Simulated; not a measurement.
`C[CH]([AlH2])[SiH2]F` + `[SiH3][SeH]` → `[AlH2][Se][SiH3]` + `CC[SiH2]F` at 500 K and 1 bar (ligand exchange at the Al–C bond).

Gas-phase electronic energies from the program, PBE0-D4/def2-TZVP geometries. CCSD(T)/CBS is the MP2 limit (def2-TZVPP, def2-QZVPP) plus CCSD(T) − MP2 in def2-TZVPP, frozen cores. This one scheme is used for every species. For Se outer-core shells are correlated without core-valence functions, which leaves a few kJ/mol of doubt a bond. Scalar relativity is left out up to krypton. One conformer a species, not always the lowest. Close contacts that the SMILES don't draw, and that count in the energies: F···Al 2.07 Å in `C[CH]([AlH2])[SiH2]F`.

| species | CCSD(T)/CBS energy (Eh) | H − E (kJ/mol) | S (J/(mol·K)) |
| --- | --- | --- | --- |
| `C[CH]([AlH2])[SiH2]F` | -711.86618 | 288.0 | 439.7 |
| `[SiH3][SeH]` | -2692.20088 | 115.2 | 325.5 |
| `[AlH2][Se][SiH3]` | -2934.85173 | 147.2 | 401.9 |
| `CC[SiH2]F` | -469.26003 | 265.3 | 377.6 |

H − E and S are ideal-gas, rigid-rotor, harmonic terms from PBE0-D4/def2-TZVP, for one conformer and one mirror image of each species. 1 Eh = 2625.50 kJ/mol, R = 8.31446 J/(mol·K).

**Question.** By hand: ΔE, ΔH, ΔS and ΔG.

**Answer.** ΔE = (-2934.85173) + (-469.26003) − (-711.86618) − (-2692.20088) = -0.04470 Eh = -117.4 kJ/mol. Δ(H − E) = 147.2 + 265.3 − 288.0 − 115.2 = 9.3, so ΔH = -108.1 kJ/mol. ΔS = 401.9 + 377.6 − 439.7 − 325.5 = 14.3 J/(mol·K). ΔG = -108.1 − 500 × (14.3)/1000 = -115.2 kJ/mol.

**Question.** By hand: the equilibrium constant, and the temperature at which ΔG would vanish if ΔH and ΔS stayed fixed.

**Answer.** log₁₀ K = −ΔG/(RT ln 10) = 12.0. ΔH and −TΔS have one sign here, so there is no such temperature.

The number of gas molecules stays the same, so ΔS is small and ΔH decides. A doubt of 5 kJ/mol in ΔE shifts log₁₀ K by 0.5 here. Other conformers and mirror images would add mixing entropy, several J/(mol·K) or more a flexible species. These are equilibria of isolated gas molecules and say nothing of rates. Largest T1 diagnostic: 0.011 (customary marks: 0.02 for closed shells, 0.045 for open ones).

Wall times of runs on species here (6 to 13 atoms): PBE0-D4/def2-TZVPP single point (4 runs), 1.4 to 4.4 s each on 2 to 4 threads; MP2/def2-QZVPP single point (3 runs), 7.5 to 25 s each on 2 to 4 threads; CCSD(T)/def2-QZVPP single point, 43 s on one NVIDIA H100 GPU, with 2 threads; PBE0-D4/def2-TZVP vibrational analysis (4 runs), 33 s to 2.7 min each on 2 to 4 threads, plus one NVIDIA H100 GPU for one of the runs. They ran on AMD EPYC 7R13 or Arm Neoverse V1 (where recorded). Some hosts and some GPUs were shared, so the times are rough. The program was a development build.
